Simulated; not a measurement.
Input (SVWN5/def2-TZVPD):

Input:
```yaml
crystal:
  periodic: [false, false, false]
  atoms:
    - {symbol: Mg, position_ang: [-0.68723302, -0.39657879, -0.55185533]}
    - {symbol: C, position_ang: [0.82702117, 0.47724577, 0.66410668]}
    - {symbol: H, position_ang: [1.35091169, -0.29807269, 1.22862997]}
    - {symbol: H, position_ang: [0.38288599, 1.18534381, 1.36810077]}
    - {symbol: H, position_ang: [1.55087151, 1.00819971, 0.04089311]}
basis:
  gaussian:
    orbitals: def2-TZVPD
hamiltonian:
  xc: {name: SVWN5}
total_charge: 1
```

Output:

```
WARN dft: RAYON_NUM_THREADS=1 ignored (pool sized by the plan → 1); use --threads N
Functional definition: SVWN5
integrals: 0.02 GiB planned
635 factors; their error is unknown
mean field: 0.21 GiB planned
mean field evaluation 1: about -6460.4470 eV, gradient 1.0e2 eV
mean field evaluation 2: about -6322.2634 eV, gradient 1.6e2 eV
mean field evaluation 4: about -6485.8928 eV, gradient 1.5e1 eV
mean field evaluation 8: about -6486.6623 eV, gradient 8.3e-2 eV
mean field evaluation 16: about -6486.6374 eV, gradient 2.7e-5 eV
mean field -6486.63742957 eV, -238.3795287358 hartree, gradient 2.7e-5 eV, S^2 0.000000; 0 other end points of the search recorded, 0 dependent functions left out
reference -6486.63748582 eV, -238.3795308030 hartree; 10, 10 occupied and 89, 89 virtual orbitals, 635 factors
Total energy: -6486.63748582 eV, -238.3795308030 hartree
```
